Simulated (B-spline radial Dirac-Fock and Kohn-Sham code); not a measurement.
Method: the independent-particle Dirac-Slater model, thresholds from Dirac-Fock. Computed with a radial finite-basis atomic code. Kinetic energies are from the vacuum level. Open shells are spread statistically over j, without multiplet splitting. Without correlation, outer binding energies are uncertain by a few eV, most for open f shells.

Q: A free atom or ion in its tabulated ground configuration is ionised with 4670 eV photons and gives these photoelectron lines. Identify it and assign the lines.

```
kinetic energy (eV)  relative cross section
             2076.0                    53.0
             2305.7                    54.7
             2390.2                   100.0
             4180.9                     9.8
             4267.0                     7.3
             4280.9                    13.3
             4432.7                     2.2
             4435.1                     3.1
             4561.9                     1.7
             4588.9                     1.0
             4590.8                     1.9
```

A: Zr⁴⁺, [Ar] 3d10 4s2 4p6. Binding energies are hν less the kinetic energy: 2s 2594.0 eV, 2p1/2 2364.3 eV, 2p3/2 2279.8 eV, 3s 489.1 eV, 3p1/2 403.0 eV, 3p3/2 389.1 eV, 3d3/2 237.3 eV, 3d5/2 234.9 eV, 4s 108.1 eV, 4p1/2 81.14 eV, 4p3/2 79.20 eV.

Q: A free atom or ion in its tabulated ground configuration is ionised with Ag Lα (2984.4 eV) photons and gives these photoelectron lines. Identify it and assign the lines.

```
kinetic energy (eV)  relative cross section
              861.4                    12.2
             1069.5                    12.0
             1491.0                    51.3
             1815.8                    69.9
             1889.8                   100.0
             2318.9                    74.7
             2339.2                    92.9
             2470.6                     4.4
             2558.8                     4.4
             2667.5                    14.6
             2797.4                    15.3
             2813.6                    21.2
             2896.3                    0.92
             2924.8                    0.80
             2942.4                     2.1
             2958.3                     8.4
             2960.5                    10.2
```

A: No²⁺, [Rn] 5f14. Binding energies are hν less the kinetic energy: 4s 2123.0 eV, 4p1/2 1914.9 eV, 4p3/2 1493.4 eV, 4d3/2 1168.6 eV, 4d5/2 1094.6 eV, 4f5/2 665.5 eV, 4f7/2 645.2 eV, 5s 513.8 eV, 5p1/2 425.6 eV, 5p3/2 316.9 eV, 5d3/2 187.0 eV, 5d5/2 170.8 eV, 6s 88.08 eV, 6p1/2 59.55 eV, 6p3/2 41.97 eV, 5f5/2 26.14 eV, 5f7/2 23.88 eV.

Cost: one of the runs behind this took 6.1 s of wall time on one thread of Arm Neoverse N1. The host was shared with other jobs, which can slow a run.
